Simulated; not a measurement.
A set of 12 reactions (silylene extrusion), with CCSD(T)/CBS values in kJ/mol:

```tsv
reaction	ΔE
`CO[SiH](O)O` → H₂O + `CO[Si]O`	249.0
`O[SiH](O)O[Si](F)(F)F` → `O[Si](F)(F)F` + `O[Si]O`	271.9
`N[SiH](F)[SiH2]O` → `O[SiH2]F` + `N[SiH]`	136.6
`C[SiH](O)[SnH3]` → `C[Si]O` + `[SnH4]`	204.4
`CO[SiH](N)F` → `CON` + `F[SiH]`	612.1
`CC[SiH2]I` → HI + `CC[SiH]`	330.4
`C=[C]([SiH3])[InH2]` → `C=[CH][InH2]` + `[SiH2]`	245.2
`CS[SiH2]O[SiH3]` → `O[SiH3]` + `CS[SiH]`	275.2
`CO[SiH](O)O` → `OO` + `CO[SiH]`	756.5
`C=[C]([AlH2])[SiH2]O` → `C=[C](O)[AlH2]` + `[SiH2]`	402.4
`C[SiH2]F` → CH₄ + `F[SiH]`	204.7
`N[SiH](F)[SiH2]O` → `N[Si]F` + `O[SiH3]`	116.5
```

Calculated with an electronic-structure code (gas phase, PBE0-D4/def2-TZVP geometries, no zero-point term in ΔE). CBS: MP2 limit from def2 TZ/QZ plus the TZ coupled-cluster correction, frozen cores. This one scheme is used for every species. Functionals use def2-TZVPP. B3LYP here is the variant with VWN-RPA as its local correlation; programs differ in this. Elements past krypton have def2 core potentials. For I, In, Sn outer-core shells are correlated without core-valence functions, which leaves a few kJ/mol of doubt a bond. One conformer a species, not always the lowest.

(1) Give the mean, mean absolute and largest difference (level minus CCSD(T)/CBS, kJ/mol) for: r2SCAN-D4, PBE0-D4, ωB97M-V, PBE, r2SCAN, B3LYP, HF/def2-TZVPP, MP2/def2-TZVPP, CCSD/def2-TZVPP, CCSD(T)/def2-TZVPP, HF/def2-QZVPP, MP2/def2-QZVPP, HF/CBS(def2), CCSD/CBS(def2). (Best estimate.)

The largest T1 diagnostic in the set is 0.016, for `CS[SiH]` (customary mark 0.02).

CCSD(T)/CBS is a level of theory with its own doubt, and the functionals carry their triple-zeta basis error, so these figures describe this set and don't rank the functionals.

## Answers

(1) The program gave:
```json
{"level": "r2SCAN-D4", "mean": "11.5", "mean absolute": "11.5", "largest": "17.8"}
{"level": "PBE0-D4", "mean": "2.5", "mean absolute": "8.7", "largest": "18.1"}
{"level": "ωB97M-V", "mean": "-10.8", "mean absolute": "10.8", "largest": "-18.1"}
{"level": "PBE", "mean": "-24.3", "mean absolute": "24.5", "largest": "-63.5"}
{"level": "r2SCAN", "mean": "9.0", "mean absolute": "9.1", "largest": "15.6"}
{"level": "B3LYP", "mean": "-25.2", "mean absolute": "25.2", "largest": "-39.7"}
{"level": "HF/def2-TZVPP", "mean": "-3.8", "mean absolute": "15.4", "largest": "-26.2"}
{"level": "MP2/def2-TZVPP", "mean": "12.2", "mean absolute": "12.2", "largest": "25.9"}
{"level": "CCSD/def2-TZVPP", "mean": "-8.3", "mean absolute": "8.4", "largest": "-16.0"}
{"level": "CCSD(T)/def2-TZVPP", "mean": "-8.1", "mean absolute": "8.1", "largest": "-13.4"}
{"level": "HF/def2-QZVPP", "mean": "-2.7", "mean absolute": "16.2", "largest": "26.7"}
{"level": "MP2/def2-QZVPP", "mean": "17.2", "mean absolute": "17.2", "largest": "35.0"}
{"level": "HF/CBS(def2)", "mean": "-2.6", "mean absolute": "16.3", "largest": "27.2"}
{"level": "CCSD/CBS(def2)", "mean": "-0.2", "mean absolute": "2.9", "largest": "6.3"}
```

Wall times of runs on species here (2 to 13 atoms): PBE0-D4/def2-TZVPP single point (31 runs), 0.2 to 4.9 s each on 2 to 4 threads, plus one NVIDIA H100 GPU for one of the runs; B97M-V/def2-TZVPP single point (28 runs), 0.55 to 32 s each on 2 to 4 threads, plus one NVIDIA H100 GPU for one of the runs; CCSD(T)/def2-QZVPP single point (12 runs), 1.4 s to 3.8 min each on 2 threads, plus one NVIDIA H100 GPU for 3 of the runs; PBE0-D4/def2-TZVP relaxation (31 runs), 0.8 s to 3.6 min each on 2 to 4 threads, plus one NVIDIA H100 GPU for one of the runs; CCSD(T)/def2-TZVPP single point (31 runs), 0.3 s to 5.3 min each on 2 to 4 threads, plus one NVIDIA H100 GPU for 3 of the runs; PBE0-D4/def2-TZVP vibrational analysis (28 runs), 0.8 s to 2.9 min each on 2 to 4 threads, plus one NVIDIA H100 GPU for one of the runs. They ran on various AMD EPYC, Arm Neoverse and Intel Xeon processors (where recorded). Some hosts and some GPUs were shared, and the program was a development build.
